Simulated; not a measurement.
Valence configurations of Po3+. Calculated with a radial shooting solver on a logarithmic mesh with Libxc functionals: scalar-relativistic Kohn-Sham, PBE, spin-polarised, spherical densities, finite nucleus; open shells are filled with parallel spins first (spin-orbit coupling, left out, can overturn this in heavy ions); Fermi nuclear charge, rms radius 5.5628 fm. Energies are relative to [Hg] 6p1; eigenvalues in eV for spin up.

| valence | E (eV) | moment (Bohr magnetons) | e(4f) | e(5d) | e(6p) | e(6s) |
|---|---|---|---|---|---|---|
| [Hg] 6p1 | 0.000 | 1 | -202.42 | -62.179 | -30.427 | -44.004 |
| [Xe] 4f14 5d10 6s1.5 6p1.5 | 6.184 | 2 | -203.28 | -63.068 | -31.200 | -44.896 |
| [Xe] 4f13.5 5d10 6s2 6p1.5 | 88.260 | 2 | -213.55 | -65.913 | -31.697 | -45.734 |
| [Xe] 4f14 5d8 6s1.5 6p3.5 | 75.275 | 5 | -217.46 | -73.990 | -35.131 | -50.439 |
| [Xe] 4f14 5d9 6s2 6p2 | 32.696 | 3 | -209.51 | -67.737 | -32.696 | -47.067 |
| [Xe] 4f14 5d10 6s1 6p2 | 12.009 | 3 | -204.11 | -63.919 | -31.900 | -45.726 |
| [Xe] 4f14 5d9 6s0.5 6p3.5 | 53.344 | 4 | -212.04 | -70.088 | -34.129 | -48.829 |
| [Xe] 4f14 5d8 6s2 6p3 | 67.707 | 5 | -216.59 | -73.194 | -34.767 | -49.928 |
| [Xe] 4f13 5d10 6s1.5 6p2.5 | 187.39 | 4 | -225.65 | -70.511 | -33.604 | -48.231 |
| [Xe] 4f14 5d8.5 6s0.5 6p4 | 72.271 | 4 | -215.63 | -72.790 | -34.871 | -49.991 |

NIST lists [Hg] 6p1 as the ground configuration; this level of theory agrees among the configurations tried. The energies are those of spherical high-spin densities, not of single terms.

Time and hardware: 10 timed runs behind this took 0.28 to 0.39 s of wall time each (median 0.31 s), on one thread (processor not recorded).
